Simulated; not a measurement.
All-electron atom: Hf4+ in [Xe] 4f14.

All-electron calculation, scalar-relativistic Kohn-Sham, OLYP, spin-polarised, spherical densities, finite nucleus; Fermi nuclear charge, rms radius 5.347 fm. Program: a radial shooting solver on a logarithmic mesh with Libxc functionals.

Energy parts (hartree):
total: -15078.8322
kinetic: 16515.8833
electron-nucleus: -37090.0950
Hartree: 5807.5339
exchange-correlation: -312.1544

Orbitals (lengths in bohr, moments of r in powers of bohr; r(max) is where P^2 peaks):
orbital,occ.,eigenvalue (hartree),r(max)
1s,2,-2399.759,0.01191
2s,2,-411.9283,0.06808
2p,6,-362.0158,0.05567
3s,2,-95.06007,0.1921
3p,6,-80.14139,0.1898
3d,10,-62.48259,0.1545
4s,2,-20.36427,0.4373
4p,6,-15.46758,0.4581
4d,10,-9.13790,0.4707
5s,2,-3.97567,1.013
5p,6,-2.78994,1.149
4f,14,-2.15168,0.4539
5d,0,-1.42992,1.506
6s,0,-1.32278,2.496

The highest occupied level is 4f at -58.550 eV. The density falls to 0.001 e/bohr^3 at r = 2.88 bohr. Summed over all electrons, <r^2> = 28.61 bohr^2, which gives a Langevin (diamagnetic) susceptibility term of -22.7 x 10^-6 cm^3/mol.

The calculation behind this took 0.27 s on one thread (processor not recorded).
